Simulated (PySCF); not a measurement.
Method: σ from GIAO-PBE0/pcSseg-1, structure optimised with GFN2-xTB, in PySCF 2.14 (averaged over atoms made equivalent by symmetry, fast rotation or ring inversion, a single conformation, gas phase, relativity neglected).

Referencing at the same level of theory: TMS for 1H (σref 31.72) and 13C (σref 186.93). Shifts are as computed. Against solution values, carbons near 30 ppm lie about +3 ppm off and those near 130 ppm about +5 ppm. Of 1211 compounds with measured shifts, 218 miss one by over three times the rms of a fit or turn the order of signals round; such compounds aren't used in these exercises.

Question: Order these molecules by the shift of their most deshielded carbon-bound hydrogen, lowest δ first.
A. C/C=C/c1ccccc1F
B. C=C(OC(F)(F)F)C1CC1
C. FC(F)C1=C[C@@H](F)COC1

Answer: B (4.85 ppm, hydrogen on a β carbon of an enol-ether or enamine type C=C), C (6.69 ppm, hydrogen on an alkene CH), A (7.94 ppm, hydrogen on an aromatic CH).

Question: Order these molecules by the shift of their most shielded carbon-bound hydrogen, lowest δ first.
A. FC(F)C1=C[C@@H](F)COC1
B. C=C(OC(F)(F)F)C1CC1
C. C=CC1=CC(C(=O)OC)=CC1
D. C/C=C/c1ccccc1F

Answer: B (0.52 ppm, hydrogen on a three-membered-ring carbon), D (2.15 ppm, hydrogen on an allylic methyl carbon), C (3.29 ppm, hydrogen on an allylic sp3 CH2), A (3.65 ppm, hydrogen on an sp3 CH2 bonded to O).

Question: How many 13C and 1H signals does each give (equivalence by symmetry and fast rotation, but not about amide C–N or C=N bonds)? `C=C(OC(F)(F)F)C1CC1`, `FC(F)C1=C[C@@H](F)COC1`, `C=CC1=CC(C(=O)OC)=CC1`, `C/C=C/c1ccccc1F`

Answer: C=C(OC(F)(F)F)C1CC1: 5 C, 5 H; FC(F)C1=C[C@@H](F)COC1: 6 C, 7 H; C=CC1=CC(C(=O)OC)=CC1: 9 C, 7 H; C/C=C/c1ccccc1F: 9 C, 7 H.

Time and hardware: 4 timed runs behind this (PBE0/pcSseg-1 NMR shielding; inputs of 17 to 21 atoms) took 28 s to 2.1 min of wall time each, on one thread of Arm Neoverse N1 (where recorded). Some hosts were shared, so the times are rough.
